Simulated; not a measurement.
Stepwise reaction of `CN(C)[Si]N(C)C` with ammonia, as a gas-phase model of exchange steps in deposition or etching. ΔE in kJ/mol.

Computed with an electronic-structure code on PBE0-D4/def2-TZVP structures; ΔE is electronic, products minus reactants. CBS: MP2 limit from def2 TZ/QZ plus the TZ coupled-cluster correction, frozen cores. This one scheme is used for every species. Functionals use def2-TZVPP. B3LYP here is the variant with VWN-RPA as its local correlation; programs differ in this. One conformer a species, not always the lowest.

```tsv
step	reaction	PBE-D4	B3LYP-D4	ωB97M-V	CCSD(T)/CBS
1	`CN(C)[Si]N(C)C` + NH₃ → `CN(C)[Si]N` + `CNC`	-4.7	-7.0	-9.1	-5.5
2	`CN(C)[Si]N` + NH₃ → `N[Si]N` + `CNC`	7.7	5.6	2.1	6.0
```

Question: By hand: ΔE of the 2 steps together at CCSD(T)/CBS.

Answer: (-5.5) + (6.0) = 0.5 kJ/mol, or 0.2 kJ/mol a step.

In ΔE each step is higher than the one before. PBE-D4 differs from CCSD(T)/CBS by 0.8 to 1.7 kJ/mol a step. Isolated molecules leave out the surface, adducts and barriers. Largest T1 diagnostic: 0.013.

Wall-clock times of runs on species here: PBE0-D4/def2-TZVP vibrational analysis (4 runs), 7.5 s to 3.4 min each. They ran on 2 to 4 threads of AMD EPYC 7R13 or Arm Neoverse V1 (where recorded). Some shared hosts; development build.
